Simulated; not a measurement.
**A correction line for PBE0-D4/def2-TZVPP: atomisation enthalpy at 298 K**

The atomisation enthalpy at 298 K in kJ/mol of 8 carbon molecules: x at PBE0-D4/def2-TZVPP, y from tabulated heats of molecules and atoms (Active Thermochemical Tables, CRC Handbook of Chemistry and Physics). Shapes, held fixed at every level: PBE0-D4/def2-TZVP. Flexible molecules stand in one conformer, not always the lowest. Computed values hold a harmonic thermal term (PBE/def2-SVP, PBE0-D4/def2-TZVP) and the atoms' spin-orbit lowering. Programs: an electronic-structure code.

| molecule | x (kJ/mol) | y (kJ/mol) |
| --- | --- | --- |
| C3H6 (propene) | 3455 | 3438 |
| C3H7I (1-iodopropane) | 3839 | 3813 |
| C3H8 (propane) | 4012 | ? |
| C4H8 (trans-2-butene) | 4652 | 4623 |
| C4H9Cl (1-chloro-2-methylpropane) | 5144 | 5110 |
| C4H10 (isobutane) | 5202 | 5183 |
| C5H8 (methylenecyclobutane) | 5265 | 5207 |
| C6H10 (SMILES CC1CC=CC1) | 6540 | 6467 |

Task: Fit y = c + s·x to the known rows and predict y for C3H8.

Result: 
1. Means of the 7 rows: x = 4871.00, y = 4834.4.
2. Σ(Δx)² = 6242928, Σ(Δx·Δy) = 6139923, so the slope is 6139923/6242928 = 0.9835.
3. Intercept: 4834.4 − (0.9835) × 4871.00 = 43.8. The largest residual of the fit is 23.
4. C3H8: 43.8 + 0.9835 × 4012 = 3990 kJ/mol.

The tabulated heats give 3999 kJ/mol, so the prediction is off by -9 kJ/mol, within the largest residual. Uncorrected, PBE0-D4/def2-TZVPP misses C3H8 by +13 kJ/mol, and the other rows by 37 on average. With references in doubt, neither the misses nor the line can be laid on the level alone. Left out in turn, the other rows are missed by 14 kJ/mol on average, so much of the error is systematic among these molecules. The heats of C3H7I (1-iodopropane), C4H9Cl (1-chloro-2-methylpropane) come from older tables and can be uncertain by 10 kJ/mol or more. The molecules' own spin-orbit lowering is left out, so errors for iodides read a little too negative. The tabulated value of C6H10 is in doubt (older tables, estimates, or at odds with other calculations) and kept here. For atoms past krypton def2 sets carry core potentials with scalar relativity.

Time and hardware: 16 timed runs behind this (inputs of 9 to 16 atoms) needed 1.2 s to 5 min of wall time each (median 21 s), on 1 to 4 threads of various AMD EPYC, Arm Neoverse and Intel Xeon processors (where recorded), plus one NVIDIA H100 GPU for 2 of the runs. Of these: PBE0-D4/def2-TZVPP single point (8 runs), 1.2 to 4.6 s each on 2 to 4 threads, plus one NVIDIA H100 GPU for one of the runs; PBE0-D4/def2-TZVP vibrational analysis (7 runs), 38 s to 5 min each on 2 to 4 threads, plus one NVIDIA H100 GPU for one of the runs. This isn't a like-for-like benchmark. Some hosts and some GPUs were shared with other jobs. The program was a development build.
